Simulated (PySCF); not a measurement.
# `C[P](C)(C)->[Fe](<-[C-]#[O+])(<-[C-]#[O+])(<-[C-]#[O+])<-[C-]#[O+]`, C7H9FeO4P

Geometry:
| atom | x (Å) | y (Å) | z (Å) |
| --- | --- | --- | --- |
| Fe1 | 0.006 | -0.002 | -1.600 |
| P2 | -0.001 | 0.002 | 0.581 |
| C3 | 0.689 | 1.476 | 1.419 |
| C4 | -1.627 | -0.134 | 1.411 |
| C5 | 0.926 | -1.334 | 1.422 |
| H6 | 0.643 | 1.349 | 2.501 |
| H7 | 0.115 | 2.355 | 1.124 |
| H8 | 1.724 | 1.612 | 1.104 |
| H9 | -2.261 | 0.693 | 1.089 |
| H10 | -2.099 | -1.072 | 1.117 |
| H11 | -1.502 | -0.105 | 2.495 |
| H12 | 0.525 | -2.298 | 1.107 |
| H13 | 1.975 | -1.278 | 1.129 |
| H14 | 0.837 | -1.231 | 2.505 |
| C15 | 0.005 | -0.005 | -3.356 |
| O16 | 0.001 | -0.008 | -4.503 |
| C17 | 1.791 | 0.013 | -1.584 |
| O18 | 2.941 | 0.019 | -1.581 |
| C19 | -0.900 | 1.536 | -1.596 |
| O20 | -1.483 | 2.527 | -1.603 |
| C21 | -0.870 | -1.557 | -1.590 |
| O22 | -1.436 | -2.558 | -1.592 |

Method used: GIAO KT3/def2-SVP (def2-TZVP on Fe) magnetisability, rotational g tensor and spin-rotation constants, non-relativistic, gas phase in PySCF 2.14.0. Geometry: GFN2-xTB.

Problem. What are the magnetisability and the molar susceptibility?

Solution. Isotropic -2050 × 10⁻³⁰ J/T², or -123.5 × 10⁻⁶ cm³/mol; principal values -2094, -2094, -1963 × 10⁻³⁰ J/T², anisotropy 131 × 10⁻³⁰ J/T² (root of half the summed squared differences of the principal values). The susceptibility is in cgs units.

Problem. Split it along the inertial axes a, b, c into diamagnetic and paramagnetic parts about the centre of mass, with the quadrupole moment.

Solution. 
| axis | χ (10⁻⁶ cm³/mol) | diamagnetic (10⁻⁶ cm³/mol) | paramagnetic (10⁻⁶ cm³/mol) | summed x² of all electrons (Å²) | quadrupole Θ (D Å) |
| --- | --- | --- | --- | --- | --- |
| a | -118.2 | -1659.0 | 1540.8 | 379.9 | +10.28 |
| b | -126.1 | -2441.0 | 2314.9 | 195.5 | -5.14 |
| c | -126.1 | -2441.0 | 2314.9 | 195.5 | -5.14 |

Anisotropies 2χaa − χbb − χcc = +15.7 and 2χbb − χaa − χcc = -7.9 × 10⁻⁶ cm³/mol. Θ is traceless in Buckingham's convention.

Problem. And the rotational g tensor?

Solution. 
```csv
axis,rotational constant (GHz),g,nuclear part,electronic part
a,0.7613,-0.0172,0.5339,-0.5511
b,0.5077,-0.0074,0.5447,-0.5521
c,0.5073,-0.0074,0.5443,-0.5517
```
Prolate top; isotopes 12C, 56Fe, 1H, 16O, 31P; no vibrational averaging.

Run time: the PySCF run behind this (22 atoms in its input) took 5.4 min of wall time on one thread of Intel Xeon at 2.7 GHz, with a peak memory of 1.8 GiB. The host was shared, so the time is rough.
